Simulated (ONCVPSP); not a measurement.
**Scattering properties, ONCV potential for cadmium**

* Element: Cd
* Generator: ONCVPSP 4.0.1
* Type: optimised norm-conserving Vanderbilt (ONCV)
* Functional: PBE
* Relativity: scalar-relativistic
* Frozen core: [Kr]
* Valence charge: 12
* Reference configuration: 4d10 5s2
* Partial waves: 5s: rc 2.15 bohr, ncon 3, nbas 7, qcut 2.3 1/bohr, 2 projectors, debl 3.4 Ha; p scattering state at 0.4 Ha: rc 1.75 bohr, ncon 3, nbas 6, qcut 4.9 1/bohr, 2 projectors, debl 3.4 Ha; 4d: rc 1.50 bohr, ncon 5, nbas 10, qcut 8.7 1/bohr, 2 projectors, debl 1.6 Ha
* Local potential: polynomial inside 1.15 bohr (lpopt 5, dvloc0 -1 Ha)
* Core correction: Teter function, fcfact 3, rcfact 1.45

The phase is arctan(r·R′/R) of the radial function R(r), unwrapped; energies in Ha, scanned from -2 to 5 Ha. A pole is an energy at which the radial function vanishes at the test radius. The pseudo phase is shifted by a multiple of π to meet the all-electron one at the reference energy, and phase errors are pseudo minus all-electron; the curves can meet again beyond the range given. Levels narrower than the energy grid can be missing from the lists of poles.

```csv
channel,radius (bohr),reference energy (Ha),"poles, all-electron","poles, pseudo",unbroken range about the reference energy with phases within 0.05 rad,phase error 1 Ha above the reference energy (rad)
s,2.18,-0.21,1.75,1.73,below 4.0,-0.002
p,1.78,0.40,none,-1.16,above -0.6,+0.012
d,1.52,-0.43,0.74,0.74,the whole range,+0.000
```

Note: ghosts flagged at negative energy: s at -86.6 eV, p at -34.4 eV; GHOST(+) flagged for p at 586.3 eV. A true bound ghost makes a file unfit for plane-wave use.

Phases in the d channel:

| E (Ha) | all-electron | pseudo |
| --- | --- | --- |
| -1.98 | 0.841 | 0.841 |
| -1.62 | 0.575 | 0.575 |
| -1.26 | 0.066 | 0.066 |
| -0.90 | -0.609 | -0.609 |
| -0.54 | -1.062 | -1.061 |
| -0.18 | -1.300 | -1.300 |
| 0.18 | -1.438 | -1.438 |
| 0.54 | -1.530 | -1.530 |
| 0.90 | -1.600 | -1.600 |
| 1.26 | -1.659 | -1.659 |
| 1.62 | -1.714 | -1.714 |
| 1.98 | -1.770 | -1.770 |
| 2.34 | -1.833 | -1.833 |
| 2.70 | -1.910 | -1.910 |
| 3.06 | -2.012 | -2.012 |
| 3.42 | -2.162 | -2.161 |
| 3.78 | -2.401 | -2.400 |
| 4.14 | -2.795 | -2.792 |
| 4.50 | -3.326 | -3.322 |
| 4.86 | -3.782 | -3.778 |

The ONCVPSP run behind this took 4 s on one thread (processor not recorded).
